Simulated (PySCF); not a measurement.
## NQR parameters of SMILES C[O][Ta+]1234([O]C)([O]C)([O]C)<-[cH]5[cH]->1[cH]->2[cH-]->3[cH]->45, C9H17O4Ta

Geometry (Å), atoms numbered from 1 in this order:
```xyz
31

Ta   -0.024   -0.015   -0.159
C     1.210   -0.538    1.897
C    -0.141   -0.806    2.195
C    -0.842    0.414    2.169
C     0.072    1.437    1.856
C     1.342    0.850    1.688
H     2.014   -1.262    1.881
H    -0.557   -1.775    2.437
H    -1.893    0.547    2.388
H    -0.150    2.494    1.800
H     2.265    1.378    1.486
O     1.661   -0.132   -0.979
C     2.601    0.654   -1.623
H     2.874    0.231   -2.603
H     3.524    0.739   -1.025
H     2.206    1.674   -1.789
O    -0.110    1.696   -0.928
C    -1.031    2.677   -1.253
H    -0.883    3.042   -2.282
H    -0.946    3.542   -0.574
H    -2.061    2.282   -1.175
O    -1.887   -0.043   -0.382
C    -2.945   -0.936   -0.375
H    -2.574   -1.977   -0.423
H    -3.615   -0.773   -1.235
H    -3.546   -0.832    0.544
O    -0.114   -1.871   -0.424
C     0.709   -2.945   -0.716
H     1.674   -2.595   -1.126
H     0.246   -3.616   -1.458
H     0.920   -3.541    0.189
```

Level of theory for the field gradients with picture change: PBE/pcSseg-1 (x2c-TZVPall-2c with s functions decontracted on Ta), 2c X2C, spin–orbit coupling included (SNSO), isolated molecule, finite nuclei, GFN1-xTB geometry (PySCF 2.14 with density-fitted X2C routines).

Quadrupole moments (barn): 181Ta 3.17, 17O -0.02558. Density functionals give field gradients at transition metals only roughly, most of all for d10 centres.

(1) Give Vzz, the asymmetry η and eQq/h.

(2) What do the heavy atoms' gradients become without picture change?

Answers

(1) 
```csv
nucleus,atoms,Vzz (au),η,eQq/h (MHz)
181Ta,Ta1,7.328,0.01,5458.5
17O,O12/O17/O22/O27,1.577,0.08,-9.48
```

(2) 
```json
{"atoms": "Ta1", "with picture change": "7.328", "without": "7.899"}
```

Vzz in au. Without picture change the untransformed operator acts on decoupled orbitals, whose amplitude near the nucleus is too large.

Time and hardware: the PySCF run behind this (31 atoms in its input) needed 4.8 min (wall time) on 2 threads of Intel Xeon 6975P-C, with a peak memory of 3.5 GiB. The host was shared with other jobs, which can slow a run.
